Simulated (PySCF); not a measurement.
Peak assignment

Mapped SMILES: `[CH3:1][P:2]([CH3:3])[c:4]1[cH:5][cH:6][cH:7][cH:8][cH:9]1`. Each H is labelled by its parent atom.

Method: shieldings: GIAO PBE0/pcSseg-1, GFN2-xTB geometry, in PySCF (in vacuum, no relativistic terms, one computed conformer, averaged over atoms made equivalent by symmetry, fast rotation or ring inversion).

Referencing at the same level of theory: 13C (σ = 186.93 ppm), 1H (σ = 31.72 ppm) against TMS.

**Question.** Assign these signals to the numbered atoms. 13C{1H} NMR (computed): δ 153.3 (C), 134.4 (CH), 133.6 (CH), 131.9 (CH), 18.5 (CH3).

**Answer.** 
153.3 → C4, substituted aromatic carbon
134.4 → C5/C9, aromatic CH: the aromatic region
133.6 → C6/C8, aromatic CH
131.9 → C7, aromatic CH
18.5 → C1/C3, methyl carbon bonded to P

C5/C9 and C6/C8; C6/C8 and C7 lie closer than the usual error of such a calculation, so a measured spectrum could show them in the other order.

**Question.** Assign these signals to the numbered atoms. 1H NMR (500 MHz, computed): δ 7.60 (m, 2H), 7.53 (m, 2H), 7.47 (m, 1H), 1.30 (m, 6H).

**Answer.** 
7.60 → H(C6)/H(C8), hydrogen on an aromatic CH: the ring current deshields protons in the ring plane
7.53 → H(C5)/H(C9), hydrogen on an aromatic CH
7.47 → H(C7), hydrogen on an aromatic CH
1.30 → H(C1)/H(C3), hydrogen on a methyl carbon bonded to P

H(C6)/H(C8) and H(C5)/H(C9); H(C5)/H(C9) and H(C7) lie closer than the usual error of such a calculation, so a measured spectrum could show them in the other order.

Splittings by 31P in the carbon and heteronuclear signals aren't shown, as no couplings were computed. Shifts are as computed. Against solution values, carbons near 30 ppm lie about +3 ppm off and those near 130 ppm about +5 ppm. Of 1211 compounds with measured shifts, 218 miss one by over three times the rms of a fit or turn the order of signals round; such compounds aren't used in these exercises. Multiplicities follow the n + 1 count of equivalent neighbours, as no J values were calculated; m marks all less simple cases, F and P coupling included.

The PBE0/pcSseg-1 NMR shielding run behind this (20 atoms in its input) took 49 s on one thread of Arm Neoverse V2, with a peak memory of 1 GiB. The host was shared with other jobs.
